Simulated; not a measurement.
All-electron atom: Ts I in [Rn] 5f14 6d10 7s2 7p5 (a chosen configuration; the ground configuration is not known). Method: Dirac Kohn-Sham, PBEsol, spin-unpolarised, spherical densities, finite nucleus; open shells fill j = l - 1/2 first; Fermi nuclear charge, rms radius 6.13 fm (estimated from 0.836 A^(1/3) + 0.57 fm); computed with a radial shooting solver on a logarithmic mesh with Libxc functionals.

Unscreened Slater integrals over Kohn-Sham orbitals (eV). Large and small components are both included.

F0(7p3/2,7p3/2): 7.7707
F2(7p3/2,7p3/2): 4.1583
F0(7p3/2,7p1/2): 8.9210
G2(7p3/2,7p1/2): 3.6936
F0(7p3/2,7s1/2): 9.2750
G1(7p3/2,7s1/2): 3.5785
F0(7p3/2,6d5/2): 9.6835
F2(7p3/2,6d5/2): 3.0262
G1(7p3/2,6d5/2): 1.0894
G3(7p3/2,6d5/2): 0.92070
F0(7p1/2,7p1/2): 11.077
F0(7p1/2,7s1/2): 11.891
G1(7p1/2,7s1/2): 8.0114
F0(7p1/2,6d5/2): 12.978
G3(7p1/2,6d5/2): 2.9979
F0(7s1/2,7s1/2): 12.960
F0(7s1/2,6d5/2): 14.535
G2(7s1/2,6d5/2): 5.0820
F0(6d5/2,6d5/2): 17.549
F2(6d5/2,6d5/2): 9.4395
F4(6d5/2,6d5/2): 6.4043

Time and hardware: the calculation behind this took 0.29 s of wall time on one thread of Arm Neoverse N1. The host was shared with other jobs, which can slow a run.
